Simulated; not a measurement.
Values are calculated unless marked as measured or tabulated.
All-electron atom: Db in [Rn] 5f14 6d3 7p2 (not the ground configuration). Level of theory: Dirac Kohn-Sham, PBEsol, spin-unpolarised, spherical densities, finite nucleus; open shells fill j = l - 1/2 first; Fermi nuclear charge, rms radius 5.96 fm (estimated from 0.836 A^(1/3) + 0.57 fm) (a radial shooting solver on a logarithmic mesh with Libxc functionals).

Normalised radial functions P(r) = r R(r) (large component), r in bohr:

r	6p3/2	5f7/2	7p1/2
0.0006673	0.0010	0.0000	0.0049
0.0009264	0.0018	0.0000	0.0063
0.001296	0.0033	0.0000	0.0083
0.0018	0.0059	0.0000	0.0108
0.002518	0.0106	0.0000	0.0144
0.003524	0.0187	0.0000	0.0192
0.004892	0.0317	0.0000	0.0256
0.006845	0.0529	0.0001	0.0338
0.009579	0.0842	0.0002	0.0434
0.0133	0.1241	0.0008	0.0521
0.01861	0.1665	0.0027	0.0559
0.02583	0.1879	0.0083	0.0470
0.03614	0.1512	0.0244	0.0169
0.05058	0.0224	0.0656	-0.0324
0.07021	-0.1607	0.1538	-0.0727
0.09825	-0.2530	0.3151	-0.0565
0.1375	-0.0681	0.5199	0.0342
0.1909	0.2705	0.6245	0.1044
0.2671	0.2850	0.4123	0.0271
0.3708	-0.2016	-0.1748	-0.1255
0.5188	-0.5050	-0.8572	-0.0996
0.726	0.0093	-1.1445	0.1305
1.008	0.7518	-0.9509	0.2377
1.41	0.9565	-0.5605	0.0456
1.958	0.6315	-0.2493	-0.2850
2.74	0.2419	-0.0788	-0.5204
3.834	0.0517	-0.0168	-0.5322
5.322	0.0056	-0.0022	-0.3655
7.447	0.0002	-0.0001	-0.1621
10.42	0.0000	0.0000	-0.0441
14.47	0.0000	0.0000	-0.0066

6p3/2: eigenvalue -33.652 eV, 4 radial nodes at r = 0.0528, 0.147, 0.330, 0.723 bohr, <r> = 1.49 bohr, 90 % of the charge inside 2.16 bohr. 5f7/2: eigenvalue -23.026 eV, 1 radial node at r = 0.341 bohr, <r> = 0.916 bohr, 90 % of the charge inside 1.43 bohr. 7p1/2: eigenvalue -3.092 eV, 5 radial nodes at r = 0.0410, 0.123, 0.283, 0.608, 1.48 bohr, <r> = 4.01 bohr, 90 % of the charge inside 6.03 bohr.

Time and hardware: the calculation behind this took 0.3 s of wall time on one thread (processor not recorded).
